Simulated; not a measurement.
Basis-set extrapolation for CH5O2Si (`C[SiH]([O])O`) radical (PBE0-D4/def2-TZVP geometry, frozen core). Multiplicity 2, UHF reference.

|  | def2-TZVPP | def2-QZVPP |
| --- | --- | --- |
| HF | -479.595332 | -479.613933 |
| MP2 correlation | -0.723346 | -0.781479 |
| CCSD(T) correlation | -0.789393 | not run |

Energies in hartree. Use E(X) = E(∞) + A·exp(−7.88·√X) for Hartree–Fock and E(X) = E(∞) + B·X^(−2.97) for correlation, with X = 3 and 4, and add CCSD(T) minus MP2 of the smaller set to the MP2 limit.

Question: What is the CCSD(T) energy at the basis-set limit?

Answer: HF limit: -479.613933 + (-0.018601) × 0.13774 = -479.61650. MP2 limit: -0.781479 + (-0.058133) × 0.74074 = -0.82454. Higher-order term: -0.789393 − (-0.723346) = -0.06605. Total: -480.50709 hartree, 321.3 kJ/mol below CCSD(T)/def2-TZVPP.

Wall-clock times of runs on this molecule (9 atoms): PBE0-D4/def2-TZVPP single point, 7.5 s; CCSD(T)/def2-TZVPP single point, 3.1 min. They ran on 4 threads of AMD EPYC 7B13. The hosts were shared with other jobs. The program was a development build.
